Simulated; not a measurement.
Reactions of C₃H₄SSi, SMILES `[SiH3]C#CC=S`.

Program: an electronic-structure code. Geometries: PBE0-D4/def2-TZVP. ΔE: electronic, gas phase. CCSD(T)/CBS adds triple-zeta CCSD(T) − MP2 to the extrapolated MP2 energy (def2 sets, frozen cores). This one scheme is used for every species. For Ge outer-core shells are correlated without core-valence functions, which leaves a few kJ/mol of doubt a bond. Scalar relativity is left out up to krypton. One conformer a species, not always the lowest.

```
                                                      reaction  HF/CBS(def2) (kJ/mol)
   `[SiH3]C#CC=S` + `C[O][ZnH]` → `[SiH3][O][ZnH]` + `CC#CC=S`                   -182
     `[SiH3]C#CC=S` + `C[SiH2]F` → `F[SiH2]C[SiH3]` + `C#CC=S`                     45
                     `[SiH3]C#CC=S` + H₂ → `C=S` + `C#C[SiH3]`                    -48
               `[SiH3]C#CC=S` + `OCS` → `[SiH3]OCS` + `C#CC=S`                    -59
               `[SiH3]C#CC=S` + `CCS` → `CCSC=S` + `C#C[SiH3]`                      4
  `[SiH3]C#CC=S` + `[OH][GeH3]` → `[SiH3]C#C[O][GeH3]` + `C=S`                     48
         `[SiH3]C#CC=S` + `O=CCO` → `O=CC(O)[SiH3]` + `C#CC=S`                     64
`[SiH3]C#CC=S` + `[NH2][AlH2]` → `[AlH2][NH]C#C[SiH3]` + `C=S`                     24
       `[SiH3]C#CC=S` + `BB(C)CC` → `BB(C)C[SiH3]` + `CC#CC=S`                     -3
 `[SiH3]C#CC=S` + `CC1(F)C=C1` → `FC1([SiH3])C=C1` + `CC#CC=S`                     43
```

**Question.** Give the CCSD(T)/CBS values in the same order. (An estimate is asked.)

**Answer.** The calculation gave: -167, 38, -21, -48, -8, 68, 49, 41, -8, 40 kJ/mol.

Largest T1 diagnostic: 0.017, for `C[O][ZnH]`.

Wall times of runs on species here (2 to 15 atoms): PBE0-D4/def2-TZVP relaxation (24 runs), 0.15 to 73 s each; PBE0-D4/def2-TZVP vibrational analysis (18 runs), 0.15 s to 3.4 min each. They ran on 2 to 4 threads of various AMD EPYC, Arm Neoverse and Intel Xeon processors (where recorded). Some hosts were shared with other jobs. The program was a development build.
